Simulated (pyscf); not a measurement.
**Hydrogen shift: •HC=C=NH → •C≡C–NH₂**

Gas phase, doublet surface, charge 0. Bonds broken: C1–H5. Bonds formed: N3–H5. Single points on ωB97X-D3(BJ)/def2-SVP structures (PySCF, gas phase). MP2 and CC: frozen core, UHF for open shells. ΔMP2 is the change of the MP2 total energy from the triple- to the quadruple-zeta basis.

Transition state (Å):

```xyz
5

C     -1.5226     0.8850     1.2034
C     -1.3456    -0.2173     0.5515
N     -0.9500    -1.3117    -0.1362
H     -1.6135    -1.5027    -0.9028
H     -0.2838    -0.0942    -0.0247
```

One imaginary mode, 1841i cm⁻¹; descent along it reached the two sides named.

| bond | change | reactant side (Å) | saddle | product side |
|---|---|---|---|---|
| C1–H5 | breaks | 1.075 | 2.000 | 3.2 |
| N3–H5 | forms | 3.6 | 1.392 | 1.017 |

Electronic energies relative to the reactant's lowest minimum found (kJ/mol):

```csv
level,barrier,reaction energy,reverse barrier
ωB97X-D3(BJ)/def2-TZVP,389.2,+115.2,274.0
PBE/def2-TZVP,374.3,+132.2,242.1
r²SCAN/def2-TZVP,387.5,+135.2,252.3
B3LYP-D3(BJ)/def2-TZVP,392.0,+125.0,267.0
PBE0-D3(BJ)/def2-TZVP,388.2,+126.2,262.0
M06-2X/def2-TZVP,386.7,+114.6,272.1
ωB97M-D3(BJ)/def2-TZVP,383.4,+111.7,271.7
HF/def2-TZVP,428.4,+121.0,307.5
MP2/def2-QZVPP,379.3,+99.2,280.1
CCSD/def2-TZVPP,393.2,+117.1,276.1
CCSD(T)/def2-TZVPP,384.4,+119.5,264.9
CCSD(T)/def2-TZVPP + ΔMP2(QZVPP),384.0,+119.5,264.5
```

With CCSD(T)/def2-TZVPP + ΔMP2(QZVPP) energies and thermal terms (ideal gas, 1 atm, RRHO with modes under 100 cm⁻¹ raised to 100, one conformer, R ln 2 for rigid chiral ones), in kJ/mol:

| T (K) | ΔH‡ | ΔG‡ | ΔH | ΔG |
|---|---|---|---|---|
| 298 | 372.3 | 368.1 | +126.5 | +126.7 |
| 600 | 371.1 | 364.3 | +125.4 | +127.4 |
| 900 | 369.4 | 361.3 | +124.3 | +128.7 |
| 1200 | 367.7 | 358.8 | +123.5 | +130.3 |

At the saddle there is also a short C–H contact that neither side keeps, so another atom assists the step. •HC=C=NH lies 132.2 kJ/mol over its isomer •H₂C–C≡N, and others may lie lower still (electronic energy, ωB97M-D3(BJ)). •C≡C–NH₂ lies 243.9 kJ/mol over its isomer •H₂C–C≡N, and others may lie lower still (electronic energy, ωB97M-D3(BJ)). This is the saddle that the search found; another between the same sides may lie lower. The CCSD(T) − MP2 part came from the unnamed code, without density fitting, on the same reference. A UHF reference is spin-contaminated (<S²> up to 0.94), which harms MP2 most.
